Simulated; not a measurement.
Values are calculated unless marked as measured or tabulated.
Task: Spin polarisation of the 4f13 shell in Tm2+. Start: [Xe] 4f(up 6.5, down 6.5); electrons of 4f are moved from spin down to spin up, other shells keep equal spins. Code: a radial shooting solver on a logarithmic mesh with Libxc functionals. Model: scalar-relativistic Kohn-Sham, r2SCAN, spin-polarised, spherical densities, finite nucleus; meta-GGA in the generalised Kohn-Sham scheme; Fermi nuclear charge, rms radius of each element as measured or else 0.836 A^(1/3) + 0.57 fm. Estimate the energy gained and the exchange splitting at a moment of 1 Bohr magnetons.

Result: At moment 1 the spin-polarisation energy is -0.260 eV and the 4f exchange splitting 1.038 eV, that is 1.038 eV per Bohr magneton; E = -I m^2/4 would give I = 1.038 eV.

Of two timed runs behind this, the shorter needed 0.29 s of wall time and the longer 0.32 s, on one thread (processor not recorded).
